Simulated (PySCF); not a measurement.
F3OSi, SMILES [O][Si](F)(F)F (connectivity only; charge and spin as stated), charge -1, multiplicity 1. Atoms are numbered in the order given.

```xyz
5

O      0.0000     0.0000     1.7250
Si     0.0000     0.0000     0.1759
F      1.2627     0.7290    -0.6023
F     -1.2627     0.7290    -0.6023
F      0.0000    -1.4580    -0.6023
```
Charge -1, spin multiplicity 1.

Geometry: PBE0-D3(BJ)/def2-SVPD. The spin state was assumed, not searched. The isomer is the one that the SMILES or the coordinates give; other isomers of the formula were not compared.

Calculation: r2SCAN/def2-SVPD in PySCF.

ESP charges are fitted to the potential on shells at 1.4 to 2.0 van der Waals radii. Atomic charges (e):

```csv
atom,ESP fit,meta-Löwdin,IAO
O1,-0.86,-0.97,-1.00
Si2,1.03,1.65,1.72
F3,-0.39,-0.56,-0.57
F4,-0.39,-0.56,-0.57
F5,-0.39,-0.56,-0.57
```
